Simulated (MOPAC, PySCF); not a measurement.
C3H7N, SMILES `C(=C)NC` (C–C–N–C torsion 152°), neutral singlet in the gas phase. 

Z-matrix (Å, degrees):
```
N
H 1 1.0085
C 1 1.3753 2 114.17
C 3 1.3343 1 126.95 2 -11.15
H 4 1.0804 3 120.22 1 -174.94
H 4 1.0847 5 117.71 3 -178.45
H 3 1.0878 4 119.82 5 2.06
C 1 1.4419 2 114.45 3 142.41
H 8 1.0912 1 109.72 2 51.46
H 8 1.0924 9 107.51 1 -118.76
H 8 1.0992 9 108.43 10 -116.40
```
Charge 0, multiplicity 1.

All levels are single points at this geometry (PBE0-D4/def2-TZVP); Pople sets use spherical d functions. Orbital energies aren't observables, and empty levels follow the basis.

```
level                            HOMO (eV)  LUMO (eV)  gap (eV)  dipole (D)  vertical IE, Delta-SCF (eV)
-------------------------------  ---------  ---------  --------  ----------  ---------------------------
B3LYP-D3(BJ)/def2-TZVP in PySCF      -5.55       0.70      6.25        1.58                         7.92
PBE-D3(BJ)/def2-TZVP in PySCF        -4.62      -0.01      4.60        1.63                         7.84
PBE0-D4/def2-TZVP in PySCF           -5.75       0.96      6.72        1.59                         7.89
B3LYP/3-21G in PySCF                 -5.01       1.66      6.66        1.67                            –
B3LYP/6-311+G** in PySCF             -5.59       0.10      5.69        1.62                            –
B3LYP/6-31G* in PySCF                -5.15       1.46      6.61        1.53                         7.66
M06-2X/6-31G* in PySCF               -6.63       2.57      9.20        1.49                            –
PBE/6-31G* in PySCF                  -4.19       0.66      4.85        1.58                         7.58
SVWN5/6-31G* in PySCF                -4.29       0.48      4.77        1.61                         7.78
HF/STO-3G in PySCF                   -6.45       9.41     15.86        1.31                            –
AM1 in MOPAC                         -8.60       1.61     10.21        1.45                            –
PM3 in MOPAC                         -8.43       1.32      9.75        1.32                            –
PM7 in MOPAC                         -8.50       1.32      9.82        2.15                            –
```
